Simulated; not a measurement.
**Nudged elastic band run: Cl$_{3}$FH$_{2}$OSi**

Input:

```yaml
crystal:
  periodic: [false, false, false]
  atoms:
    - { symbol: Si, position_ang: [-0.828095, 0.426781, -0.63202] }
    - { symbol: F, position_ang: [-0.614975, -1.168849, -0.521534] }
    - { symbol: Cl, position_ang: [-2.262669, 0.694186, -2.067812] }
    - { symbol: Cl, position_ang: [-1.495054, 1.196007, 1.124773] }
    - { symbol: Cl, position_ang: [0.902418, 1.30258, -1.278236] }
    - { symbol: H, position_ang: [0.945215, -1.431055, 1.146526] }
    - { symbol: O, position_ang: [1.295337, -0.567514, 1.406245] }
    - { symbol: H, position_ang: [2.057823, -0.452037, 0.822057] }
basis:
  gaussian: { orbitals: def2-SVP }
hamiltonian:
  xc: b3lyp
  dispersion: d4
neb:
  order_check: false
  images: 6
  f_tol: 0.05
  max_iterations: 55
  climbing: false
  final_atoms:
    - { symbol: Si, position_ang: [-0.1643567, 0.79320534, -0.32033287] }
    - { symbol: F, position_ang: [-0.81503565, -2.19837839, 0.91583803] }
    - { symbol: Cl, position_ang: [-1.12900122, 0.02681989, -1.94788301] }
    - { symbol: Cl, position_ang: [-1.49370127, 1.28871326, 1.13524612] }
    - { symbol: Cl, position_ang: [0.9234878, 2.43626257, -0.90250288] }
    - { symbol: H, position_ang: [-0.01948277, -1.71181158, 0.83842146] }
    - { symbol: O, position_ang: [0.90038075, -0.31134111, 0.3204151] }
    - { symbol: H, position_ang: [1.79770906, -0.32337098, -0.03920294] }
  initial_path:
    images:
      - { positions_ang: [[-0.828095, 0.426781, -0.63202], [-0.614975, -1.168849, -0.521534], [-2.262669, 0.694186, -2.067812], [-1.495054, 1.196007, 1.124773], [0.902418, 1.30258, -1.278236], [0.945215, -1.431055, 1.146526], [1.295337, -0.567514, 1.406245], [2.057823, -0.452037, 0.822057]] }
      - { positions_ang: [[-0.71635826, 0.45335965, -0.5222432], [-0.70177657, -1.20273741, -0.23790578], [-1.93113434, 0.45207149, -2.05443632], [-1.52939405, 1.2274267, 1.13414441], [0.87325086, 1.51821222, -1.13985548], [0.74498015, -1.39591356, 1.04134348], [1.25811605, -0.53201774, 1.18454671], [2.00231616, -0.52030236, 0.59440519]] }
      - { positions_ang: [[-0.60462151, 0.4799383, -0.41246641], [-0.78857814, -1.23662582, 0.04572243], [-1.59959968, 0.20995699, -2.04106064], [-1.5637341, 1.2588464, 1.14351581], [0.84408371, 1.73384444, -1.00147496], [0.5447453, -1.36077211, 0.93616096], [1.2208951, -0.49652148, 0.96284842], [1.94680932, -0.58856772, 0.36675339]] }
      - { positions_ang: [[-0.49288477, 0.50651695, -0.30268961], [-0.87537971, -1.27051423, 0.32935065], [-1.26806502, -0.03215752, -2.02768496], [-1.59807415, 1.2902661, 1.15288722], [0.81491657, 1.94947666, -0.86309444], [0.34451046, -1.32563067, 0.83097843], [1.18367415, -0.46102523, 0.74115013], [1.89130248, -0.65683307, 0.13910158]] }
      - { positions_ang: [[-0.39806501, 0.55886328, -0.25816288], [-0.9039598, -1.41758986, 0.53468951], [-1.10611248, -0.12749553, -2.01055225], [-1.59788091, 1.30350986, 1.15438338], [0.81792654, 2.11143131, -0.80941828], [0.20669649, -1.36573875, 0.7869635], [1.12725183, -0.4244291, 0.58603157], [1.85414335, -0.63845221, 0.01606445]] }
      - { positions_ang: [[-0.32016224, 0.6369773, -0.27888621], [-0.87431842, -1.6778527, 0.66173902], [-1.11374206, -0.07605706, -1.9896625], [-1.56315436, 1.29857766, 1.1480043], [0.85311363, 2.2197084, -0.84044648], [0.1313034, -1.48109636, 0.80411615], [1.05162813, -0.3867331, 0.49749275], [1.83533192, -0.53342513, -0.00235802]] }
      - { positions_ang: [[-0.24225947, 0.71509132, -0.29960954], [-0.84467704, -1.93811554, 0.78878852], [-1.12137164, -0.02461858, -1.96877276], [-1.52842782, 1.29364546, 1.14162521], [0.88830071, 2.32798548, -0.87147468], [0.05591032, -1.59645397, 0.82126881], [0.97600444, -0.34903711, 0.40895392], [1.81652049, -0.42839806, -0.02078048]] }
      - { positions_ang: [[-0.1643567, 0.79320534, -0.32033287], [-0.81503565, -2.19837839, 0.91583803], [-1.12900122, 0.02681989, -1.94788301], [-1.49370127, 1.28871326, 1.13524612], [0.9234878, 2.43626257, -0.90250288], [-0.01948277, -1.71181158, 0.83842146], [0.90038075, -0.31134111, 0.3204151], [1.79770906, -0.32337098, -0.03920294]] }
```

Run as:

```bash
$ dft run input.yaml --threads 2 --pin off --max-ram 3072MiB --backend cpu --events-out ev --progress --plain --runs-dir out
```

Output, in part (warnings, iteration lines, the closing report on the highest movable image, with atoms numbered from 0):

```
NEB end point (image 0): max|allowed force component| = 2.949e-2 eV/Å (the criterion of neb.relax_end_points is 1.000e-2)
NEB end point (image 7): max|allowed force component| = 1.534e-2 eV/Å (the criterion of neb.relax_end_points is 1.000e-2)
NEB iter   1: max|band force component| = 3.187e0 eV/Å  barrier→ = 1.8860 eV  barrier← = 1.6228 eV  Δτ_max = 0.1956 Å  (207 SCF iters)
NEB iter   2: max|band force component| = 2.415e0 eV/Å  barrier→ = 1.3585 eV  barrier← = 1.0952 eV  Δτ_max = 0.2000 Å  (184 SCF iters)
NEB iter   3: max|band force component| = 2.570e0 eV/Å  barrier→ = 1.2931 eV  barrier← = 1.0298 eV  Δτ_max = 0.0692 Å  (170 SCF iters)
NEB iter   4: max|band force component| = 7.327e-1 eV/Å  barrier→ = 1.2456 eV  barrier← = 0.9823 eV  Δτ_max = 0.0721 Å  (166 SCF iters)
NEB iter   5: max|band force component| = 6.732e-1 eV/Å  barrier→ = 1.2093 eV  barrier← = 0.9460 eV  Δτ_max = 0.0967 Å  (173 SCF iters)
NEB iter   6: max|band force component| = 3.171e-1 eV/Å  barrier→ = 1.1869 eV  barrier← = 0.9236 eV  Δτ_max = 0.1879 Å  (169 SCF iters)
NEB iter   7: max|band force component| = 8.437e-1 eV/Å  barrier→ = 1.1755 eV  barrier← = 0.9122 eV  Δτ_max = 0.0778 Å  (169 SCF iters)
NEB iter   8: max|band force component| = 4.971e-1 eV/Å  barrier→ = 1.1112 eV  barrier← = 0.8479 eV  Δτ_max = 0.0899 Å  (172 SCF iters)
NEB iter   9: max|band force component| = 5.281e-1 eV/Å  barrier→ = 1.0970 eV  barrier← = 0.8337 eV  Δτ_max = 0.0446 Å  (169 SCF iters)
NEB iter  10: max|band force component| = 3.738e-1 eV/Å  barrier→ = 1.0453 eV  barrier← = 0.7820 eV  Δτ_max = 0.0443 Å  (164 SCF iters)
NEB iter  11: max|band force component| = 4.422e-1 eV/Å  barrier→ = 0.9804 eV  barrier← = 0.7171 eV  Δτ_max = 0.0223 Å  (167 SCF iters)
NEB iter  12: max|band force component| = 3.335e-1 eV/Å  barrier→ = 0.9592 eV  barrier← = 0.6959 eV  Δτ_max = 0.0224 Å  (167 SCF iters)
NEB iter  13: max|band force component| = 2.697e-1 eV/Å  barrier→ = 0.9545 eV  barrier← = 0.6912 eV  Δτ_max = 0.0444 Å  (166 SCF iters)
NEB iter  14: max|band force component| = 2.294e-1 eV/Å  barrier→ = 0.9048 eV  barrier← = 0.6416 eV  Δτ_max = 0.0442 Å  (167 SCF iters)
NEB iter  15: max|band force component| = 2.631e-1 eV/Å  barrier→ = 0.8709 eV  barrier← = 0.6076 eV  Δτ_max = 0.0223 Å  (167 SCF iters)
NEB iter  16: max|band force component| = 1.558e-1 eV/Å  barrier→ = 0.8867 eV  barrier← = 0.6234 eV  Δτ_max = 0.0436 Å  (166 SCF iters)
NEB iter  17: max|band force component| = 5.554e-2 eV/Å  barrier→ = 0.9119 eV  barrier← = 0.6487 eV  Δτ_max = 0.0215 Å  (166 SCF iters)
NEB iter  18: max|band force component| = 4.667e-2 eV/Å  barrier→ = 0.9309 eV  barrier← = 0.6676 eV  Δτ_max = 0.0000 Å  (306 SCF iters)
Total energy: -50230.75482499 eV, -1845.9461921899 hartree
Atom 0 at    -0.310786     0.428885    -0.183358 Å, force     0.384380     0.242021    -0.076500 eV/Å
Atom 1 at    -0.892186    -1.403690     0.533987 Å, force     0.170107    -0.464997     0.233296 eV/Å
Atom 2 at    -1.217398    -0.124705    -1.956543 Å, force     0.081697    -0.059162     0.161785 eV/Å
Atom 3 at    -1.561564     1.302491     1.196856 Å, force     0.105988    -0.140803    -0.052845 eV/Å
Atom 4 at     0.863623     2.029249    -0.834825 Å, force     0.073522     0.288321    -0.107533 eV/Å
Atom 5 at     0.137116    -1.458759     0.654168 Å, force    -0.765690    -0.149490     0.024975 eV/Å
Atom 6 at     1.042819    -0.466567     0.456367 Å, force    -0.066440     0.072261    -0.156645 eV/Å
Atom 7 at     1.938377    -0.306805     0.133345 Å, force     0.016436     0.211849    -0.026534 eV/Å
Dipole moment:     0.511061    -0.359609     0.106236 e Å
```

The run converged. No image climbed, so the highest image needn't sit at the top of the path. The orbitals stay closed-shell, which can raise the energy where a bond breaks towards radicals; this wasn't checked here.

Final band (atoms are numbered from 1 in the order of the input):

| image | path coordinate (Å) | energy (kJ/mol) | Si1–F2 (Å) | H6–O7 (Å) | Si1–O7 (Å) |
| --- | --- | --- | --- | --- | --- |
| 0 | 0.00 | 0.0 | 1.61 | 0.97 | 3.11 |
| 1 | 0.63 | 9.8 | 1.62 | 0.97 | 2.88 |
| 2 | 1.27 | 39.0 | 1.63 | 0.97 | 2.41 |
| 3 | 1.90 | 53.8 | 1.66 | 0.97 | 2.03 |
| 4 | 2.53 | 74.0 | 1.73 | 1.00 | 1.89 |
| 5 | 3.17 | 89.8 | 2.05 | 1.36 | 1.74 |
| 6 | 3.80 | 35.7 | 2.71 | 1.64 | 1.68 |
| 7 | 4.43 | 25.4 | 3.30 | 1.75 | 1.66 |

Run time: 5.8 min on 2 threads of Intel(R) Xeon(R) Platinum 8488C (Sapphire Rapids), on a shared host, peak memory 0.29 GiB.
